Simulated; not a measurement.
Results of a calculation; reference values are marked as such.
All-electron atom: Yb IV in [Xe] 4f13. Level of theory: Dirac Kohn-Sham, AM05, spin-unpolarised, spherical densities, point nucleus; open shells are shared between the two j in proportion to 2j + 1 (a radial shooting solver on a logarithmic mesh with Libxc functionals).

Normalised radial functions P(r) = r R(r) (large component), r in bohr:

| r | 4d3/2 | 4f5/2 | 4f7/2 |
|---|---|---|---|
| 0.001982 | 0.0002 | 0.0000 | 0.0000 |
| 0.003078 | 0.0004 | 0.0000 | 0.0000 |
| 0.004741 | 0.0013 | 0.0000 | 0.0000 |
| 0.007361 | 0.0038 | 0.0000 | 0.0000 |
| 0.01143 | 0.0117 | 0.0001 | 0.0001 |
| 0.01761 | 0.0338 | 0.0005 | 0.0004 |
| 0.02734 | 0.0947 | 0.0023 | 0.0020 |
| 0.04211 | 0.2358 | 0.0096 | 0.0089 |
| 0.06538 | 0.5041 | 0.0383 | 0.0360 |
| 0.1007 | 0.8070 | 0.1280 | 0.1223 |
| 0.1564 | 0.7577 | 0.3554 | 0.3439 |
| 0.2428 | -0.1094 | 0.7497 | 0.7324 |
| 0.374 | -1.2468 | 1.1168 | 1.1003 |
| 0.5807 | -1.3898 | 1.1423 | 1.1363 |
| 0.8945 | -0.6554 | 0.8210 | 0.8270 |
| 1.389 | -0.1267 | 0.4254 | 0.4368 |
| 2.139 | -0.0082 | 0.1556 | 0.1645 |
| 3.322 | -0.0001 | 0.0319 | 0.0354 |
| 5.158 | 0.0000 | 0.0026 | 0.0030 |

4d3/2: eigenvalue -216.71 eV, 1 radial node at r = 0.233 bohr, <r> = 0.552 bohr, 90 % of the charge inside 0.831 bohr. 4f5/2: eigenvalue -36.814 eV, 0 radial nodes, <r> = 0.725 bohr, 90 % of the charge inside 1.24 bohr. 4f7/2: eigenvalue -35.414 eV, 0 radial nodes, <r> = 0.738 bohr, 90 % of the charge inside 1.27 bohr.

Cost: the calculation behind this took 0.19 s (wall time) on one thread (processor not recorded).
